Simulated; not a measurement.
Initial-state core-level shifts of the mendelevium ion Md2+ when its valence configuration changes from [Rn] 5f13. Method: non-relativistic Kohn-Sham, LDA (Slater exchange, Perdew-Wang correlation), spin-unpolarised, spherical densities, point nucleus; relativity is left out, which matters for an element this heavy; computed with a radial shooting solver on a logarithmic mesh with Libxc functionals. Shifts are changes of the shell-averaged eigenvalues in eV (positive: less bound); the change of the density at the nucleus, which sets a Mossbauer isomer shift, is in e/bohr^3, on a base of 7.451e+05.

valence            3p       4p       5p       5d  density at nucleus
5f12 6d1       -7.422   -7.291   -6.837   -6.619              +12.71
5f12 7p1      -11.378  -11.243  -10.796  -10.585              +15.36
5f11 6d2      -15.111  -14.802  -13.766  -13.299              +26.24
5f11.5 6d1.5  -11.235  -11.021  -10.292   -9.953              +19.38
5f12 7s1      -10.426  -10.289   -9.843   -9.633              +33.04
5f11 7s2      -21.429  -21.095  -20.049  -19.591              +72.93
5f10.5 6d2.5  -19.051  -18.634  -17.258  -16.657              +33.27

Cost: 8 timed runs behind this took 0.13 to 0.14 s of wall time each (median 0.14 s), on one thread (processor not recorded).
